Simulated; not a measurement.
Cu(NCMe)Cl (C₂H₃ClCuN). Charge 0, multiplicity 1. Geometry B3LYP-D4/def2-SVP, basis def2-TZVP.

```xyz
8

C    -0.128   -0.251    0.078
C    -0.760   -1.502    0.464
Cl    2.100    4.147   -1.283
Cu    1.183    2.339   -0.722
N     0.375    0.745   -0.228
H    -0.307   -1.882    1.392
H    -0.627   -2.251   -0.331
H    -1.836   -1.345    0.630
```

```json
{"run": "A", "HOMO (eV)": "-8.91", "LUMO (eV)": "1.27"}
{"run": "B", "HOMO (eV)": "-6.58", "LUMO (eV)": "-0.97"}
{"run": "C", "HOMO (eV)": "-5.33", "LUMO (eV)": "-1.91"}
{"run": "D", "HOMO (eV)": "-5.25", "LUMO (eV)": "-1.82"}
{"run": "E", "HOMO (eV)": "-5.49", "LUMO (eV)": "-1.70"}
```

**Question.** The runs used PBE, PBE0, r2SCAN, revPBE, ωB97X-V. Estimate which is which.

**Answer.** A ωB97X-V (range-separated); B PBE0 (25 % exact exchange); C PBE (0 % exact exchange); D revPBE (0 % exact exchange); E r2SCAN (0 % exact exchange). Exact exchange lowers occupied and raises empty levels; among semilocal functionals meta-GGAs tend to open the gap a little, and such runs are hard to tell apart. The gap grows from 3.42 eV (PBE) to 10.19 eV (ωB97X-V).

Run times: 5 timed runs behind this (inputs of 8 atoms) needed 3.6 to 14 s of wall time each (median 6 s), on 2 threads of Arm Neoverse V1. Among them: wB97X-V/def2-TZVP single point, 14 s. Launch command: `dft run in.yaml --threads 2 --pin off --events-out ev --progress --plain --max-ram 4352MiB`. The hosts were shared, and the program was a development build.
